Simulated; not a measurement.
Reaction (substitution at a C–O bond): `B/N=C\OCC` + H–F → `BN=CF` + `CCO`

Isolated molecules relaxed with PBE0-D4/def2-TZVP; ΔE leaves out vibrations. CCSD(T)/CBS is the MP2 limit (def2-TZVPP, def2-QZVPP) plus CCSD(T) − MP2 in def2-TZVPP, frozen cores. This one scheme is used for every species. One conformer a species, not always the lowest.

`B/N=C\OCC`:

```xyz
14

B     1.656    2.290   -1.873
N     0.700    1.638   -1.164
C    -0.132    1.001   -0.508
O     0.144   -0.188    0.052
C    -0.930   -0.792    0.773
C    -0.438   -2.100    1.329
H     1.748    2.094   -3.053
H     2.382    3.061   -1.308
H    -1.152    1.363   -0.338
H    -1.252   -0.121    1.577
H    -1.779   -0.949    0.098
H    -1.236   -2.591    1.889
H    -0.118   -2.765    0.525
H     0.408   -1.940    2.001
```

H–F:

```xyz
2

F     0.345    0.303   -0.021
H    -0.345   -0.303    0.021
```

`BN=CF`:

Cartesian coordinates in Å:
```
B -0.926 0.771 0.574
N -0.017 -0.035 -0.046
C 0.819 -0.747 -0.584
F 2.096 -0.786 -0.183
H -1.081 1.884 0.167
H -1.547 0.333 1.498
H 0.657 -1.419 -1.425
```

`CCO`:

Cartesian coordinates in Å:
```
C -0.065 -0.662 0.625
C 0.068 0.665 -0.089
O 0.497 0.527 -1.428
H -0.350 -0.514 1.670
H 0.879 -1.210 0.598
H -0.835 -1.285 0.158
H 0.826 1.283 0.398
H -0.880 1.219 -0.039
H -0.139 -0.022 -1.893
```

```tsv
level	ΔE (kcal/mol)
HF/CBS(def2)	2.8
MP2/CBS(def2)	8.4
```

(1) What does CCSD(T)/CBS give? (Estimate.)

Largest T1 diagnostic among the species: 0.015.

## Answers

(1) Computed: +7.0 kcal/mol. The listed levels differ from it by -4.2, 1.4 kcal/mol.

The D4 term adds +1.6 kcal/mol with B3LYP and +0.9 kcal/mol with PBE0; it sums over pairs of atoms, weighted by their polarisabilities, and B3LYP, whose exchange is more repulsive, gets the larger term. In def2-TZVPP, CCSD(T) changes the Hartree–Fock value by +3.6 kcal/mol (the triples alone add +0.7 kcal/mol) and MP2 changes it by +5.1 kcal/mol.

B3LYP here is the variant with VWN-RPA as its local correlation; programs differ in this.

CCSD(T)/CBS has its own doubt, a few kJ/mol and more with outer-core shells, so smaller differences from it don't rank the levels.

Wall times of runs on species here (2 to 14 atoms): CCSD(T)/def2-QZVPP single point, 0.75 s on 2 threads; PBE0-D4/def2-TZVPP single point (4 runs), 0.15 to 3.5 s each on 2 to 4 threads; MP2/def2-QZVPP single point (3 runs), 12 to 38 s each on 2 to 4 threads; PBE0-D4/def2-TZVP relaxation (4 runs), 0.76 s to 2.2 min each on 2 to 4 threads; CCSD(T)/def2-TZVPP single point (4 runs), 0.25 s to 9.7 min each on 2 to 4 threads; PBE0-D4/def2-TZVP vibrational analysis (3 runs), 1.2 to 63 s each on 2 threads. They ran on Arm Neoverse V1 or Intel Xeon Platinum 8488C (where recorded). Some hosts were shared, so the times are rough. The program was a development build.
